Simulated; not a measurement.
The same ligand exchange along the group B, Al, Ga, In.

Computed with an electronic-structure code on PBE0-D4/def2-TZVP structures; ΔE is electronic, products minus reactants. CBS: MP2 limit from def2 TZ/QZ plus the TZ coupled-cluster correction, frozen cores. Small cases extrapolate CCSD(T) itself. def2 core potentials past Kr. For Ga, In outer-core shells are correlated without core-valence functions, which leaves a few kJ/mol of doubt a bond. Scalar relativity is left out up to krypton. Each species was taken in one conformer, which may not be the lowest.

| reaction | CCSD(T)/def2-SVP (eV) |
| --- | --- |
| `O=C=NB(F)F` + HCl → `FB(F)Cl` + `N=C=O` | 0.24 |
| `O=C=[N][Al]([F])[F]` + HCl → `[F][Al]([F])[Cl]` + `N=C=O` | -0.10 |
| `O=C=[N][Ga]([F])[F]` + HCl → `[F][Ga]([F])[Cl]` + `N=C=O` | -0.34 |
| `O=C=[N][In]([F])[F]` + HCl → `[F][In]([F])[Cl]` + `N=C=O` | -0.54 |

(1) Give the CCSD(T)/CBS values in the same order. (Best estimate.)

Largest T1 diagnostic: 0.018, for `N=C=O`.

Extrapolated directly: `O=C=[N][Al]([F])[F]` + HCl → `[F][Al]([F])[Cl]` + `N=C=O`.

## Answers

(1) Computed: 0.22, -0.18, -0.35, -0.53 eV.

Wall times of runs on species here (2 to 6 atoms): CCSD(T)/def2-SVP single point (10 runs), 0.1 to 7 s each; PBE0-D4/def2-TZVP vibrational analysis (10 runs), 1.5 s to 2.5 min each. They ran on 2 to 4 threads of AMD EPYC 7R13 or Arm Neoverse V1 (where recorded). Some hosts were shared, so the times are rough. The program was a development build.
